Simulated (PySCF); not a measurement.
Open-shell species derived from `C#CC1=CCC=C1`. All by UKS B3LYP (pcH-1 on C H) in PySCF, non-relativistic with spin–orbit coupling as a perturbation, on GFN2-xTB geometries; isolated species, one conformer each; SCF stability not tested. Couplings are magnitudes for isotopes of over 50 % abundance, averaged over nuclei equivalent by connectivity (but not across a short bond from an atom whose three angles sum to over 350°); populations are Mulliken's. A GFN2-xTB geometry isn't a minimum of the functional, and hyperfine couplings can be far from their values at a DFT geometry, by a factor of two or more for some ions and for spin on atoms past the first row.

| species | change | ⟨S²⟩ | g1 | g2 | g3 | largest spin population on | largest couplings |
| --- | --- | --- | --- | --- | --- | --- | --- |
| [CH+]=[C]C1=CCC=C1 (charge +1 and doublet state) | electron removed | 0.762 | 2.0022 | 2.0025 | 2.0036 | carbon bonded to 2 C and H (0.56) | 1 × 1H 39 MHz, 1 × 1H 22 MHz, 1 × 1H 16 MHz, 2 × 1H 6 MHz, and 1 smaller |
| C#C[C@H]1[CH]CC=C1 | H added to sp2 C | 0.754 | 2.0022 | 2.0027 | 2.0029 | carbon bonded to 2 C and H (1.03) | 1 × 1H 113 MHz, 1 × 1H 112 MHz, 1 × 1H 105 MHz, 1 × 1H 63 MHz, and 1 smaller |

(1) Predict the same entries for `C#CC1=CCC=[C]1` [radical] (H removed from sp2 C).

(2) Which has the highest and which the lowest g_iso, and which the widest g anisotropy?

(3) How many first-order lines does each doublet give under fast tumbling, over what width, and where is its centre at 9.5 GHz?

Results:

(1) ⟨S²⟩: 0.760; g1: 2.0016; g2: 2.0021; g3: 2.0026; largest spin population on: carbon bonded to 2 C (1.02); largest couplings: 1 × 1H 37 MHz, 1 × 1H 11 MHz, 2 × 1H 3 MHz. The largest Mulliken spin populations are on C7 (+1.02), C6 (-0.13) and C5 (+0.07). No atom but C7 exceeds +0.15. (Numbering: [CH:1]#[C:2][C:3]1=[CH:4][CH2:5][CH:6]=[C:7]1 (hydrogens: H8 on C1; H9 on C4; H10, H11 on C5; H12 on C6).)

(2) Highest: [CH+]=[C]C1=CCC=C1 (charge +1 and doublet state) (2.0028, largest spin population on carbon bonded to 2 C and H). Lowest: C#CC1=CCC=[C]1 (2.0021, largest spin population on carbon bonded to 2 C). Widest: [CH+]=[C]C1=CCC=C1 (charge +1 and doublet state), g3 − g1 = 0.0015, which alone would spread the powder pattern at 94 GHz over 2.4 mT.

(3) 
```csv
species,lines,width (mT),centre (mT)
C#CC1=CCC=[C]1,12,2.0,339.02
[CH+]=[C]C1=CCC=C1 (charge +1 and doublet state),48,3.3,338.91
C#C[C@H]1[CH]CC=C1,32,14.1,338.94
```

Splittings under 0.05 mT aren't counted.

The drawing needn't show where the spin sits: the atom drawn as the radical centre holds a spin population of -0.02 in [CH+]=[C]C1=CCC=C1 (charge +1 and doublet state).

Timing: 3 timed runs behind this (inputs of 12 to 14 atoms) needed 35 to 40 s of wall time each, on one thread of Arm Neoverse V2. The hosts were shared with other jobs.
